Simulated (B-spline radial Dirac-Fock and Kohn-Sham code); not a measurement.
# Electron momentum distribution of Pa: Compton profiles

System: atomic protactinium, [Rn] 6d3 7s2 (not the ground configuration).

Input of the calculation (task.json; shells as n, l, electrons):

```json
{"items": [{
  "Z": 91,
  "q": 0,
  "cfg": [[1, 0, 2], [2, 0, 2], [2, 1, 6], [3, 0, 2], [3, 1, 6], [3, 2, 10], [4, 0, 2], [4, 1, 6], [4, 2, 10], [4, 3, 14], [5, 0, 2], [5, 1, 6], [5, 2, 10], [6, 0, 2], [6, 1, 6], [6, 2, 3], [7, 0, 2]],
  "A": 231,
  "rrms": 5.6995,
  "do": ["scatter"],
  "s": [0.0, 0.05, 0.1, 0.15, 0.2, 0.25, 0.3, 0.35, 0.4, 0.45, 0.5, 0.6, 0.7, 0.8, 0.9, 1.0, 1.1, 1.2, 1.4, 1.6, 1.8, 2.0, 2.5, 3.0, 3.5, 4.0, 5.0, 6.0],
  "pz": [0, 0.1, 0.15, 0.21, 0.31, 0.46, 0.67, 0.99, 1.4, 2.1, 3.1, 4.6, 6.7, 9.8, 14.0, 21.0, 31.0, 45.0, 66.0, 97.0, 140.0],
  "hv_scatter": [1000, 2000, 5000, 8047.8, 10000, 17479.3, 200000, 1000000]
}]}
```

Launch: `python xray_run.py task.json out`

These are calculated numbers from an atomic code on a B-spline grid; the model is the impulse approximation on Dirac-Fock orbitals of the configuration average with a finite nucleus. pz is in atomic units of momentum; subshell profiles are per electron, for a selection of subshells; open shells are spread over both j values by their weights.

| pz | J total | J 3s1/2 | J 6p1/2 | J 6p3/2 | J 7s1/2 |
| --- | --- | --- | --- | --- | --- |
| 0 | 14.34 | 0.0593 | 0.383 | 0.435 | 1.73 |
| 0.1 | 13.89 | 0.0593 | 0.383 | 0.435 | 1.52 |
| 0.15 | 13.40 | 0.0593 | 0.382 | 0.435 | 1.29 |
| 0.21 | 12.73 | 0.0593 | 0.382 | 0.433 | 0.976 |
| 0.31 | 11.67 | 0.0592 | 0.379 | 0.428 | 0.515 |
| 0.46 | 10.59 | 0.0591 | 0.367 | 0.408 | 0.160 |
| 0.67 | 9.558 | 0.0589 | 0.330 | 0.348 | 0.0786 |
| 0.99 | 7.892 | 0.0583 | 0.233 | 0.215 | 0.0628 |
| 1.4 | 6.224 | 0.0574 | 0.109 | 0.0812 | 0.0195 |
| 2.1 | 4.950 | 0.0550 | 0.0257 | 0.0232 | 0.00599 |
| 3.1 | 3.732 | 0.0503 | 0.0200 | 0.0179 | 0.00315 |
| 4.6 | 2.573 | 0.0413 | 0.00533 | 0.00330 | 0.000651 |
| 6.7 | 1.872 | 0.0279 | 0.00206 | 0.00202 | 0.000382 |
| 9.8 | 1.106 | 0.0129 | 0.000797 | 0.000470 | 7.51e-05 |
| 14 | 0.5975 | 0.00528 | 0.000202 | 0.000212 | 4.75e-05 |
| 21 | 0.2729 | 0.00444 | 0.000104 | 6.35e-05 | 7.15e-06 |
| 31 | 0.1121 | 0.00198 | 1.37e-05 | 1.44e-05 | 4.66e-06 |
| 45 | 0.04239 | 0.000275 | 1.07e-05 | 9.95e-06 | < 1e-6 |
| 66 | 0.01466 | 0.000141 | 4.15e-06 | 2.41e-06 | < 1e-6 |
| 97 | 0.004905 | 8.89e-05 | < 1e-6 | < 1e-6 | < 1e-6 |
| 140 | 0.001581 | 3.20e-05 | < 1e-6 | < 1e-6 | < 1e-6 |

J(0) = 14.34. The 7s1/2 subshell gives the largest part, 24 %.

Mean momentum ⟨p⟩ by subshell (a.u.): 1s1/2 109, 2s1/2 38.8, 2p1/2 50.3, 2p3/2 40.8, 3s1/2 19.2, 3p1/2 22.9, 3p3/2 20.0, 3d3/2 24.1, 3d5/2 23.2, 4s1/2 10.3, 4p1/2 11.6, 4p3/2 10.4, 4d3/2 11.7, 4d5/2 11.3, 4f5/2 12.3, 4f7/2 12.1, 5s1/2 5.06, 5p1/2 5.44, 5p3/2 4.91, 5d3/2 4.96, 5d5/2 4.80, 6s1/2 2.22, 6p1/2 2.25, 6p3/2 1.96, 6d3/2 1.48, 6d5/2 1.41, 7s1/2 0.663.
